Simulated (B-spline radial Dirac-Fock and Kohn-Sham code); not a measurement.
# Magnetic form factor of the 6d shell of Db⁴⁺

System: the Db⁴⁺ ion, configuration [Rn] 5f14 6d1 (predicted ground configuration).

Input of the calculation (task.json; shells as n, l, electrons):

```json
{"items": [{
  "Z": 105,
  "q": 4,
  "cfg": [[1, 0, 2], [2, 0, 2], [2, 1, 6], [3, 0, 2], [3, 1, 6], [3, 2, 10], [4, 0, 2], [4, 1, 6], [4, 2, 10], [4, 3, 14], [5, 0, 2], [5, 1, 6], [5, 2, 10], [5, 3, 14], [6, 0, 2], [6, 1, 6], [6, 2, 1]],
  "A": 268,
  "rrms": 5.9599,
  "do": ["scatter"],
  "s": [0.0, 0.07, 0.09, 0.11, 0.13, 0.16, 0.2, 0.25, 0.3, 0.37, 0.46, 0.56, 0.69, 0.86, 1.05, 1.3, 1.59, 1.96, 2.41, 2.97, 3.66, 4.5, 5.54],
  "pz": [0, 0.1, 0.14, 0.2, 0.27, 0.38, 0.53, 0.74, 1.0, 1.5, 2.0, 2.8, 4.0, 5.5, 7.7, 11.0, 15.0, 21.0, 29.0, 41.0, 58.0],
  "hv_scatter": [5000, 8047.8, 10000, 17479.3, 20000, 30000, 200000, 500000]
}]}
```

Run with: `python xray_run.py task.json out`

Method: relativistic Hartree-Fock (Dirac-Fock) wave functions, averaged over the configuration. Computed with a radial atomic solver. ⟨j_K⟩ is the integral of the 6d radial density with the spherical Bessel function j_K(4πsr), s = sin θ/λ.

```
s (Å⁻¹)     ⟨j0⟩     ⟨j2⟩     ⟨j4⟩
      0   1.0000   0.0000   0.0000
   0.07   0.8527   0.0571   0.0013
   0.09   0.7674   0.0883   0.0034
   0.11   0.6716   0.1214   0.0071
   0.13   0.5705   0.1537   0.0126
   0.16   0.4200   0.1953   0.0247
    0.2   0.2421   0.2298   0.0469
   0.25   0.0806   0.2338   0.0786
    0.3  -0.0093   0.2029   0.1058
   0.37  -0.0466   0.1331   0.1244
   0.46  -0.0251   0.0518   0.1130
   0.56   0.0086   0.0035   0.0764
   0.69   0.0247  -0.0090   0.0310
   0.86   0.0153   0.0030   0.0018
   1.05   0.0015   0.0118  -0.0021
    1.3  -0.0027   0.0088   0.0046
   1.59   0.0016   0.0015   0.0073
```

Radial moments of the shell: ⟨r²⟩ = 4.382, ⟨r⁴⟩ = 29.43, ⟨r⁶⟩ = 285.1 in powers of bohr.
